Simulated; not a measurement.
Bond length: PBE-D3(BJ) against PBE0-D3(BJ) for 6 species with C–H bonds (Å; each level at its own relaxed geometries; where no basis is named, def2-TZVP; DFT functionals carry a dispersion term only where D3 is named).

| species | quantity | PBE-D3(BJ) |
|---|---|---|
| C4H3Cl2 (charge +1), bonds 3 C–C, 2 C–Cl, 3 C–H (C1), singlet | mean C–H bond | 1.096 |
| C2H8NSi (charge +1), CC[SiH]=[NH2+] (C1), singlet | mean C–H bond | 1.100 |
| SiH2(Me)2 (SMILES C[SiH2]C), singlet | mean C–H bond | 1.100 |
| C4H7Cl (SMILES CC/C=C\Cl), singlet | mean C–H bond | 1.098 |
| C5H6, C=C=CC=C (Cs), singlet | mean C–H bond | 1.093 |
| C3H4O, CC=C=O (Cs), singlet | mean C–H bond | 1.098 |

Problem. In which direction, and by how much, should these PBE-D3(BJ) values differ from PBE0-D3(BJ)?

Solution. Over these rows PBE-D3(BJ) lies above PBE0-D3(BJ) in 6 and below it in 0. Mean signed difference +0.007 Å (median +0.007), mean absolute 0.007 Å. Range: +0.007 (C2H8NSi (charge +1), CC[SiH]=[NH2+] (C1), singlet) to +0.008 (C4H3Cl2 (charge +1), bonds 3 C–C, 2 C–Cl, 3 C–H (C1), singlet); nearest: C2H8NSi (charge +1), CC[SiH]=[NH2+] (C1), singlet; SiH2(Me)2 (SMILES C[SiH2]C), singlet; C4H7Cl (SMILES CC/C=C\Cl), singlet; C3H4O, CC=C=O (Cs), singlet.

| species | quantity | PBE-D3(BJ) | PBE0-D3(BJ) | PBE-D3(BJ) − PBE0-D3(BJ) |
|---|---|---|---|---|
| C2H8NSi (charge +1), CC[SiH]=[NH2+] (C1), singlet | mean C–H bond | 1.100 | 1.093 | +0.007 |
| SiH2(Me)2 (SMILES C[SiH2]C), singlet | mean C–H bond | 1.100 | 1.093 | +0.007 |
| C4H7Cl (SMILES CC/C=C\Cl), singlet | mean C–H bond | 1.098 | 1.091 | +0.007 |
| C3H4O, CC=C=O (Cs), singlet | mean C–H bond | 1.098 | 1.090 | +0.007 |
| C4H3Cl2 (charge +1), bonds 3 C–C, 2 C–Cl, 3 C–H (C1), singlet | mean C–H bond | 1.096 | 1.088 | +0.008 |
| C5H6, C=C=CC=C (Cs), singlet | mean C–H bond | 1.093 | 1.086 | +0.008 |

PBE0-D3(BJ) is itself an approximate functional, so these are differences between two approximations. How the rows were picked: each rests on the lowest structure that PBE0-D3(BJ) found for a species, here main-group singlets alone whose bonds of this kind lie within 0.06 Å of each other, and only if it has the bonds drawn (isomer and cluster sets apart). 6 such values of this class stand on points that pass the checks (modes over 15 cm⁻¹, clear bonding, no singlet with degenerate open orbitals and, where defined, T1 under 0.022 for singlets or 0.03 for open shells and <S²> within 0.1 of the pure value); species with a large T1 in CCSD(T) are not taken. For 6 of them PBE-D3(BJ) reaches like points (same bonds, angles within 12°, torsions within 30°, angle sums at three-coordinate atoms within 8°) that pass too. All of them are shown. Differences are taken before rounding.

C4H3Cl2 (charge +1), bonds 3 C–C, 2 C–Cl, 3 C–H (C1), singlet: The multiplicity was held at 1; other spin states were not compared, and one may lie lower.
